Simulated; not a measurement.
A set of 12 reactions (hydrogenolysis), with CCSD(T)/CBS values in kJ/mol:

```csv
reaction,ΔE
`C=N[Si](N)(O)F` + H₂ → `C=N[SiH](O)F` + NH₃,52.2
`O[Si@@H](F)N[Si@@H](O)F` + H₂ → `O[SiH2]F` + `N[SiH](O)F`,68.0
`O=C[SiH2][SiH2][SiH3]` + H₂ → `O=C[SiH2][SiH3]` + SiH₄,-7.8
`N[SiH](O)S[SiH3]` + H₂ → `O[SiH2]S[SiH3]` + NH₃,47.7
`F[SiH2]OC[SeH]` + H₂ → `CO[SiH2]F` + H₂Se,-58.0
`N=C[SiH](N)F` + H₂ → `N=C[SiH2]F` + NH₃,56.6
`C[NH][In]([CH3])[Cl]` + H₂ → `C[NH][InH][CH3]` + HCl,114.7
`F[SiH2]O[SiH2][SiH3]` + H₂ → `F[SiH2]O[SiH3]` + SiH₄,-25.7
`NC(F)(S)C=O` + H₂ → `NC(S)C=O` + H–F,-78.8
`[CH3][SnH2]/[CH]=C\F` + H₂ → `C=[CH][SnH2][CH3]` + H–F,-85.2
`CS[SiH2]O` + H₂ → `O[SiH3]` + CH₃SH,53.2
`C[SiH2]C1CC1` + H₂ → `C[SiH3]` + `C1CC1`,-14.9
```

Program: an electronic-structure code. Geometries: PBE0-D4/def2-TZVP. ΔE: electronic, gas phase. CBS: MP2 limit from def2 TZ/QZ plus the TZ coupled-cluster correction, frozen cores. This one scheme is used for every species. DFT in def2-TZVPP. B3LYP here is the variant with VWN-RPA as its local correlation; programs differ in this. Elements past krypton have def2 core potentials. For In, Se, Sn outer-core shells are correlated without core-valence functions, which leaves a few kJ/mol of doubt a bond. Scalar relativity is left out up to krypton. Each species was taken in one conformer, which may not be the lowest.

Q: Give the mean, mean absolute and largest difference (level minus CCSD(T)/CBS, kJ/mol) for: PBE-D4, r2SCAN-D4, PBE0-D4, B3LYP-D4, B2PLYP, PBE, r2SCAN, PBE0, B3LYP, HF/def2-TZVPP, MP2/def2-TZVPP, CCSD/def2-TZVPP, SCS-MP2/def2-QZVPP, CCSD/CBS(def2). (Estimate.)

A: Computed: 
```
             level   mean  mean absolute  largest
            PBE-D4    5.5            8.7     21.5
         r2SCAN-D4    6.7            6.9     24.3
           PBE0-D4    1.7            5.1     12.4
          B3LYP-D4    2.0            3.8     16.4
            B2PLYP   -4.1            7.3    -11.6
               PBE   -0.8            9.3     20.6
            r2SCAN    5.0            5.7     23.8
              PBE0   -3.8            7.6    -11.7
             B3LYP   -8.0           12.6    -18.6
     HF/def2-TZVPP  -18.8           19.2    -36.2
    MP2/def2-TZVPP    2.0            3.3     -4.9
   CCSD/def2-TZVPP   -6.4            6.6    -11.7
SCS-MP2/def2-QZVPP   -2.0            2.7     -9.9
    CCSD/CBS(def2)   -4.4            4.4     -6.8
```

The largest T1 diagnostic in the set is 0.016, for `O=C[SiH2][SiH3]` (customary mark 0.02).

CCSD(T)/CBS is a level of theory with its own doubt, and the functionals carry their triple-zeta basis error, so these figures describe this set and don't rank the functionals.

Wall times of runs on species here (2 to 15 atoms): PBE-D4/def2-TZVPP single point (33 runs), 0.1 to 11 s each on 2 to 4 threads, plus one NVIDIA H100 GPU for 2 of the runs; r2SCAN-D4/def2-TZVPP single point (33 runs), 0.2 to 9 s each on 2 to 4 threads, plus one NVIDIA H100 GPU for 2 of the runs; MP2/def2-QZVPP single point (24 runs), 4.3 to 56 s each on 2 to 4 threads, plus one NVIDIA H100 GPU for 2 of the runs; PBE0-D4/def2-TZVP vibrational analysis (23 runs), 0.15 s to 5.1 min each on 2 to 4 threads. They ran on various AMD EPYC, Arm Neoverse and Intel Xeon processors (where recorded). Some hosts and some GPUs were shared, and the program was a development build.
